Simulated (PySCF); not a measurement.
# A single-point calculation

[Cm(NH3)3]3+ (octet). PySCF 2.14.0, UKS PBE0, Cm Stuttgart RSC 1997 with ECP60, N def2-SVP, H def2-SVP; non-relativistic Hamiltonian with scalar-relativistic core potentials where named; density fitting; no spin-orbit coupling. Purpose: all atoms moved at random, sigma 0.03 A.

```python
mol = gto.M(atom='''
Cm    -0.00244    -0.00780     0.76387
N      2.21710     0.00702    -0.16202
H      2.97153    -0.53669     0.42256
H      2.37813    -0.42818    -1.08159
H      2.65250     0.91689    -0.26012
N     -1.05229     1.97413    -0.12428
H     -1.03680     2.79499     0.42975
H     -0.80966     2.22428    -1.09443
H     -2.16856     1.87909    -0.21643
N     -1.12400    -1.96108    -0.10634
H     -1.89419    -2.29510     0.43082
H     -1.57539    -1.84104    -1.10057
H     -0.55593    -2.72651    -0.24493''',
    basis={'Cm': 'Stuttgart RSC 1997', 'N': 'def2-SVP', 'H': 'def2-SVP'},
    ecp={'Cm': 'Stuttgart RSC 1997'},
    charge=3, spin=7)
mf = dft.UKS(mol, xc='PBE0')
mf.grids.atom_grid = (50, 194)  # f atoms: unpruned, at least (60, 302)
mf = mf.density_fit()  # fitting sets: Cm AutoAux, N def2-universal-JKFIT, H def2-universal-JKFIT
mf.conv_tol = 1e-08; mf.max_cycle = 55
mf.kernel(dm0)  # dm0: converged density of the relaxed state
mf.nuc_grad_method().kernel()
```

Run from Python with OMP_NUM_THREADS=4; the lines above give its settings. Where DIIS fails, smearing, a level shift and second-order steps follow.
It took 12 s on 4 threads of Arm Neoverse V1, on a shared host, from an already converged density.

Question: Where do the frontier levels lie, over both spins?

Answer: HOMO -24.45 eV, LUMO -16.97 eV. 

Question: What are the Mulliken charges and spins?

Answer: 
| atom | charge (e) | spin (e) |
| --- | --- | --- |
| Cm1 | 1.658 | 7.061 |
| N2 | -0.347 | -0.022 |
| H3 | 0.293 | 0.001 |
| H4 | 0.251 | 0.001 |
| H5 | 0.248 | 0.001 |
| N6 | -0.341 | -0.023 |
| H7 | 0.245 | 0.001 |
| H8 | 0.256 | 0.001 |
| H9 | 0.290 | 0.001 |
| N10 | -0.290 | -0.023 |
| H11 | 0.244 | 0.001 |
| H12 | 0.279 | 0.001 |
| H13 | 0.216 | 0.001 |

Question: What forces act on the atoms (eV/Å)?

Answer: 
```
Cm   0.07  0.10  0.32
N    1.36 -1.92  1.22
H   -1.40  1.02 -0.86
H   -0.15 -0.03 -0.34
H    0.37  0.93 -0.09
N   -3.43 -2.27 -1.24
H    0.55  1.93  0.97
H    0.22  0.40  0.01
H    2.52  0.02  0.14
N   -1.71  3.66 -2.68
H   -1.33 -0.65  1.05
H    0.79 -0.18  1.85
H    2.15 -2.99 -0.36
```
Forces carry noise of the integration grid, about 0.01 to 0.03 eV/Å.

Question: How does its energy compare with the relaxed octet of charge +3 in vacuum?

Answer: It lies 0.544 eV higher.

Open shells may have lower solutions than the one found.
